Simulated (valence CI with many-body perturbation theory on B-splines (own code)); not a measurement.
## Energy levels of Sg2+

Calculated by valence CI with perturbative core correlation (CI+MBPT): four valence electrons over a frozen Dirac-Fock core [Rn] 5f14, a basis of 7 s, 7 p, 8 d, 6 f, 4 g, 1 h functions for each j, with the one-electron correlation potential Σ1, the two-electron term Σ2, the three-electron term Σ3, Breit, model QED; selected CI, second order for the rest, scaled by the run's own slope (own B-spline code, finite nucleus).

No measured spectrum was set against this ion. As an estimate, terms of the open shell hold to 2 to 4 % of their energy, and close levels can change places; different configurations can be misplaced against each other by 1,000 to 8,000 cm⁻¹. Among the levels kept, up to 410 cm⁻¹ of a level comes from second order outside the variational space, and about a tenth of that is noise between levels of different J, which matters for small intervals.

Levels 181 to 204 of 204, with energies above the lowest level, (6d3/2^3 7s) J=1. "Leading %" is the weight of the configuration and term that name the level; weights of strongly mixed levels are sums over their largest components and can fall short. In the jj column 3d3/2^4 stands for four electrons in 3d with j = 3/2. Lifetimes count E1, E2, E3, M1 and M2 decay at the calculated energies, and are blank where another channel may lead or the interval is too uncertain; long ones can be off by a factor of two.

| No. | Configuration | Term | J | E (cm⁻¹) | Leading % | Lifetime | Leading jj |
| --- | --- | --- | --- | --- | --- | --- | --- |
| 181 | 6d²7s7p | ³S° | 1 | 93036 | 24 | 527 ps | 6d3/2 6d5/2 7s 7p3/2 (50 %) |
| 182 | 6d²7s7p | ³G° | 5 | 93182 | 27 | 680 ps | 6d3/2^2 6d5/2 7p3/2 (39 %) |
| 183 | 6d³7p | ³G° | 3 | 93427 | 14 | 838 ps | 6d3/2 6d5/2^2 7p1/2 (20 %) |
| 184 | 6d³7p | ³G° | 4 | 93511 | 23 | 722 ps | 6d3/2^2 6d5/2 7p3/2 (26 %) |
| 185 | 6d²7s7p | ³F° | 2 | 93676 | 11 | 996 ps | 6d3/2 6d5/2^2 7p1/2 (36 %) |
| 186 | 6d³7p | ³H° | 4 | 94158 | 10 | 507 ps | 6d3/2^2 6d5/2 7p3/2 (42 %) |
| 187 | 6d³7p | ³F° | 2 | 94315 | 21 | 605 ps | 6d3/2 6d5/2 7s 7p3/2 (30 %) |
| 188 | 6d³7p | ³P° | 1 | 94576 | 10 | 645 ps | 6d3/2 6d5/2^2 7p1/2 (23 %) |
| 189 | 6d³7p | ³H° | 5 | 94827 | 40 | 976 ps | 6d5/2^3 7p1/2 (45 %) |
| 190 | 6d²7s7p | ³G° | 4 | 94998 | 19 | 953 ps | 6d3/2 6d5/2^2 7p1/2 (43 %) |
| 191 | 6d³7p | ³G° | 3 | 95308 | 18 | 815 ps | 6d3/2 6d5/2 7s 7p3/2 (38 %) |
| 192 | 6d²7s7p | ³D° | 2 | 95596 | 24 | 865 ps | 6d3/2 6d5/2 7s 7p3/2 (35 %) |
| 193 | 6d³7p | ³D° | 3 | 95751 | 19 | 713 ps | 6d3/2 6d5/2 7s 7p3/2 (28 %) |
| 194 | 6d²7s7p | ⁵D° | 4 | 95866 | 41 | 1.26 ns | 6d3/2 6d5/2 7s 7p3/2 (30 %) |
| 195 | 6d²7s7p | ³D° | 1 | 96253 | 24 | 489 ps | 6d3/2 6d5/2^2 7p3/2 (24 %) |
| 196 | 6d²7s7p | ³D° | 3 | 96891 | 22 | 651 ps | 6d5/2^2 7s 7p3/2 (24 %) |
| 197 | 6d³7p | ⁵F° | 5 | 97060 | 17 | 807 ps | 6d3/2 6d5/2^2 7p3/2 (48 %) |
| 198 | 6d³7p | ⁵D° | 2 | 97662 | 12 | 455 ps | 6d3/2 6d5/2^2 7p3/2 (36 %) |
| 199 | 6d³7p | ³P° | 1 | 97818 | 14 | 630 ps | 6d3/2^2 6d5/2 7p3/2 (27 %) |
| 200 | 6d²7s7p | ³D° | 2 | 97996 | 10 | 451 ps | 6d3/2 6d5/2 7s 7p3/2 (39 %) |
| 201 | 6d³7p | ³P° | 0 | 98150 | 46 | 832 ps | 6d3/2 6d5/2 7s 7p3/2 (28 %) |
| 202 | 6d7s²7p | ³F° | 4 | 98233 | 17 | 888 ps | 6d3/2 6d5/2 7s 7p3/2 (37 %) |
| 203 | 6d²7s7p | ³G° | 5 | 98439 | 31 | 534 ps | 6d3/2 6d5/2 7s 7p3/2 (36 %) |
| 204 | 6d³7p | ³D° | 3 | 99254 | 14 | 609 ps | 6d3/2 6d5/2 7s 7p3/2 (20 %) |

Where two levels of one J and parity lie close, their mixing, g and order are uncertain.

The calculation behind this took 5.1 min on one thread of Intel Xeon at 2.3 GHz. The host was shared, so the time is rough.
